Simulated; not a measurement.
Effect of the nuclear size on neutral roentgenium, [Rn] 5f14 6d10 7s1. All-electron calculation, Dirac Kohn-Sham, exchange-only LDA, spin-unpolarised, spherical densities, finite nucleus; Fermi nuclear charge, rms radius 6.05 fm. Program: a radial shooting solver on a logarithmic mesh with Libxc functionals. The rms radius is varied about that value; shifts are against it.

[
 {"rms radius (fm)": "4.8478", "total energy shift (eV)": "-905", "density at nucleus (e/bohr^3)": "3.891e+07", "1s1/2 shift (meV)": "-324000", "2s1/2 shift (meV)": "-68300", "6s1/2 shift (meV)": "-339", "6p1/2 shift (meV)": "-48.2", "7s1/2 shift (meV)": "-34.7", "6d5/2 shift (meV)": "6.22", "7p1/2 (empty) shift (meV)": "-1.20"},
 {"rms radius (fm)": "5.7012", "total energy shift (eV)": "-266", "density at nucleus (e/bohr^3)": "3.36e+07", "1s1/2 shift (meV)": "-95200", "2s1/2 shift (meV)": "-20000", "6s1/2 shift (meV)": "-99.4", "6p1/2 shift (meV)": "-14.2", "7s1/2 shift (meV)": "-10.2", "6d5/2 shift (meV)": "1.83", "7p1/2 (empty) shift (meV)": "-0.354"},
 {"rms radius (fm)": "6.0522", "total energy shift (eV)": "0", "density at nucleus (e/bohr^3)": "3.183e+07", "1s1/2 shift (meV)": "0.000", "2s1/2 shift (meV)": "0.000", "6s1/2 shift (meV)": "0.000", "6p1/2 shift (meV)": "0.000", "7s1/2 shift (meV)": "0.000", "6d5/2 shift (meV)": "0.000", "7p1/2 (empty) shift (meV)": "0.000"},
 {"rms radius (fm)": "6.2459", "total energy shift (eV)": "147", "density at nucleus (e/bohr^3)": "3.094e+07", "1s1/2 shift (meV)": "52800", "2s1/2 shift (meV)": "11100", "6s1/2 shift (meV)": "55.0", "6p1/2 shift (meV)": "7.91", "7s1/2 shift (meV)": "5.63", "6d5/2 shift (meV)": "-1.01", "7p1/2 (empty) shift (meV)": "0.197"},
 {"rms radius (fm)": "7.4745", "total energy shift (eV)": "1090", "density at nucleus (e/bohr^3)": "2.628e+07", "1s1/2 shift (meV)": "391000", "2s1/2 shift (meV)": "82100", "6s1/2 shift (meV)": "407", "6p1/2 shift (meV)": "58.9", "7s1/2 shift (meV)": "41.6", "6d5/2 shift (meV)": "-7.52", "7p1/2 (empty) shift (meV)": "1.47"}
]

Slopes of the eigenvalues against <r^2> in GHz/fm^2, as finite differences over the two radii next to the reference (eigenvalue slopes, not the field-shift constants of lines): 1s1/2 5500000, 2s1/2 1160000, 6s1/2 5740, 6p1/2 822, 7s1/2 587, 6d5/2 -106, 7p1/2 (empty) 20.5.

Run times: 5 timed runs behind this took 0.24 s of wall time each, on one thread (processor not recorded).
